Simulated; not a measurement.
Consider the redistribution: `CC(C)[O][Sn][O]C(C)C` + `[OH][Ge][SH]` → `CC(C)[O][Sn][SH]` + `CC(C)[O][Ge][OH]`.

Computed with an electronic-structure code on PBE0-D4/def2-TZVP structures; ΔE is electronic, products minus reactants. CCSD(T)/CBS adds triple-zeta CCSD(T) − MP2 to the extrapolated MP2 energy (def2 sets, frozen cores). Functionals use def2-TZVPP. B3LYP here is the variant with VWN-RPA as its local correlation; programs differ in this. def2 core potentials past Kr. For Ge, Sn outer-core shells are correlated without core-valence functions, which leaves a few kJ/mol of doubt a bond. Scalar relativity is left out up to krypton. One conformer a species, not always the lowest.

(1) Is it downhill or uphill in electronic energy at CCSD(T)/CBS, and by how much? (An estimate is asked.)

(2) What do these levels give: r2SCAN-D4, B3LYP-D4, PBE0, HF/def2-TZVPP, CCSD(T)/def2-TZVPP, CCSD/CBS(def2)? (Best estimate.)

Largest T1 diagnostic among the species: 0.016.

Results:

(1) The program gave: Downhill: ΔE = -4.3 kcal/mol.

(2) The calculation gave: r2SCAN-D4 -4.1, B3LYP-D4 -4.7, PBE0 -4.3, HF/def2-TZVPP -4.4, CCSD(T)/def2-TZVPP -4.6, CCSD/CBS(def2) -4.3 kcal/mol.

The D4 term adds −1.1 kcal/mol with B3LYP and −0.5 kcal/mol with PBE0; it sums over pairs of atoms, weighted by their polarisabilities, and B3LYP, whose exchange is more repulsive, gets the larger term. From PBE to PBE0 (25 % exact exchange), in def2-TZVPP and without D4, ΔE moves by −0.8 kcal/mol.

Wall times of runs on species here (5 to 23 atoms): PBE0-D4/def2-TZVPP single point (4 runs), 1.8 to 4.3 s each on 2 to 4 threads, plus one NVIDIA H100 GPU for 3 of the runs; PBE0-D4/def2-TZVP vibrational analysis, 52 s on 2 threads. The processor was AMD EPYC 7R13 (where recorded). Some hosts and some GPUs were shared with other jobs. The program was a development build.
